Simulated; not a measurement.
The numbers below are computed, except where a source is named.
Problem. Level of theory: scalar-relativistic Kohn-Sham, LB94 model potential, spin-unpolarised, spherical densities, finite nucleus; Fermi nuclear charge, rms radius of each element as measured or else 0.836 A^(1/3) + 0.57 fm (a radial shooting solver on a logarithmic mesh with Libxc functionals). Response by self-consistent Sternheimer equations with the Hartree and adiabatic LDA kernel, the relativistic mass of each level held fixed and spin-orbit coupling left out. For heavy and open-shell atoms this level of theory can miss by tens of per cent. Estimate the static dipole polarisabilities of Tl+ ([Hg]) and Bi3+ ([Hg]) and the C6 coefficients of the three pairs.

Solution. alpha = 17.16 and 8.796 bohr^3; C6 = 134.7 (Tl+-Tl+), 83.64 (Tl+-Bi3+), 53.40 (Bi3+-Bi3+) hartree bohr^6.

Time and hardware: of two timed runs behind this, the shorter needed 1.5 s of wall time and the longer 1.6 s, on one thread (processor not recorded).
